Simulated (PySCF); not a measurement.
AlCl2F (SMILES [F][Al]([Cl])[Cl]), singlet, geometry from GFN2-xTB (such geometries of metal compounds can be far from the true shape); LC-WPBE/6-31G, TDA in PySCF.

This input is right and runs as meant.

Here is a job for PySCF.
```python
from pyscf import gto, scf, dft, tdscf

mol = gto.M(
    atom='''
Al    0.260491   -0.087644   -0.041759
F     1.811311   -0.609430   -0.290372
Cl   -0.552815   -0.519004    1.754756
Cl   -0.605313    0.908666   -1.569096
''',
    basis='6-31g',
    charge=0,
    spin=0,
    verbose=4,
)

mf = dft.RKS(mol)
mf.xc = 'lc_wpbe'
mf.kernel()
td = mf.TDA()
td.nstates = 5
td.kernel()
td.analyze()
```

It converges to -1262.32072 Eh.

Edit:
```diff
 td.nstates = 5
+td.analyze()
 td.kernel()
-td.analyze()
```

### Question
What does the program do after this edit?

### Answer
td.analyze() was called ahead of td.kernel(). The run stops with an error: `TypeError: unsupported operand type(s) for *: 'NoneType' and 'float'`.

Edit:
```diff
 mf.kernel()
-td = mf.TDA()
+td = mf.TDDFT_TDA()
 td.nstates = 5
```

### Question
What does the program do after this edit?

### Answer
The class name is misspelt. The run stops with an error: `AttributeError: 'RKS' object has no attribute 'TDDFT_TDA'`.

Edit:
```diff
 td.nstates = 5
+td.max_cycle = 1
 td.kernel()
```

### Question
Predict the outcome of the edited job.

### Answer
td.max_cycle is too small. The run doesn't converge: `TD-SCF states [0, 1, 2, 3, 4] not converged.`.
